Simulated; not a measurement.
Ionisation ladder of tungsten, from W to W10+. Each ion is in the ground configuration listed by NIST, and IE = E(next ion) - E(this ion). All-electron calculation, Dirac Kohn-Sham, PBE, spin-unpolarised, spherical densities, finite nucleus; open shells are shared between the two j in proportion to 2j + 1; Fermi nuclear charge, rms radius 5.3658 fm. Program: a radial shooting solver on a logarithmic mesh with Libxc functionals.

W: configuration [Xe] 4f14 5d4 6s2; E (hartree) -16163.3243; IE, Delta-SCF (eV) 8.886; -e(HOMO) (eV) 4.203; HOMO 5d5/2; <r> HOMO (bohr) 2.12; IE, NIST (eV) 7.864; kind exp.; error (eV) +1.022
W+: configuration [Xe] 4f14 5d4 6s1; E (hartree) -16162.9977; IE, Delta-SCF (eV) 15.677; -e(HOMO) (eV) 11.422; HOMO 5d5/2; <r> HOMO (bohr) 2.00; IE, NIST (eV) 16.4; kind semi-emp.; error (eV) -0.693
W2+: configuration [Xe] 4f14 5d4; E (hartree) -16162.4216; IE, Delta-SCF (eV) 25.372; -e(HOMO) (eV) 19.542; HOMO 5d5/2; <r> HOMO (bohr) 1.90; IE, NIST (eV) 26.0; kind semi-emp.; error (eV) -0.628
W3+: configuration [Xe] 4f14 5d3; E (hartree) -16161.4892; IE, Delta-SCF (eV) 37.187; -e(HOMO) (eV) 30.702; HOMO 5d5/2; <r> HOMO (bohr) 1.78; IE, NIST (eV) 38.2; kind semi-emp.; error (eV) -1.013
W4+: configuration [Xe] 4f14 5d2; E (hartree) -16160.1226; IE, Delta-SCF (eV) 50.060; -e(HOMO) (eV) 43.030; HOMO 5d5/2; <r> HOMO (bohr) 1.68; IE, NIST (eV) 51.6; kind semi-emp.; error (eV) -1.540
W5+: configuration [Xe] 4f14 5d1; E (hartree) -16158.2829; IE, Delta-SCF (eV) 63.812; -e(HOMO) (eV) 56.316; HOMO 5d5/2; <r> HOMO (bohr) 1.60; IE, NIST (eV) 64.77; kind semi-emp.; error (eV) -0.958
W6+: configuration [Xe] 4f14; E (hartree) -16155.9379; IE, Delta-SCF (eV) 122.96; -e(HOMO) (eV) 108.01; HOMO 4f7/2; <r> HOMO (bohr) 0.604; IE, NIST (eV) 122.0; kind semi-emp.; error (eV) +1.0
W7+: configuration [Xe] 4f13; E (hartree) -16151.4190; IE, Delta-SCF (eV) 146.85; -e(HOMO) (eV) 133.37; HOMO 5p3/2; <r> HOMO (bohr) 1.18; IE, NIST (eV) 141; kind semi-emp.; error (eV) +5.6
W8+: configuration [Kr] 4d10 4f14 5s2 5p4; E (hartree) -16146.0225; IE, Delta-SCF (eV) 163.19; -e(HOMO) (eV) 149.67; HOMO 5p3/2; <r> HOMO (bohr) 1.17; IE, NIST (eV) 160; kind semi-emp.; error (eV) +3.0
W9+: configuration [Kr] 4d10 4f14 5s2 5p3; E (hartree) -16140.0252; IE, Delta-SCF (eV) 182.63; -e(HOMO) (eV) 168.72; HOMO 5p3/2; <r> HOMO (bohr) 1.15; IE, NIST (eV) 179; kind semi-emp.; error (eV) +3.6
W10+: configuration [Kr] 4d10 4f14 5s2 5p2; E (hartree) -16133.3136; IE, Delta-SCF (eV) 211.19; -e(HOMO) (eV) 188.18; HOMO 5p3/2; <r> HOMO (bohr) 1.13; IE, NIST (eV) 209; kind semi-emp.; error (eV) +2.3

Reference values: NIST Atomic Spectra Database (exp. = measured, semi-emp. = semi-empirical, theory = theoretical value adopted there). Errors are taken from the NIST values before rounding. The ionisation energy per charge of the ion left behind rises most, in proportion, at W6+ ([Xe] 4f14), from 10.635 to 17.566 eV. Against the entries that are not theoretical the mean signed error is +0.8 % and the largest +13.0 %. Spin polarisation and multiplet splitting are left out, so open shells lie too high by an amount that depends on their filling. Sharing an open shell by 2j + 1 raises it above the true ground level by a part of the spin-orbit splitting, which enters the differences from NIST.

Beside tabulated values, note that spin-unpolarised runs miss the spin-polarisation part of the exchange energy of open shells.

Timing: 12 timed runs behind this took 0.13 to 2.5 s of wall time each (median 0.15 s), on one thread (processor not recorded).
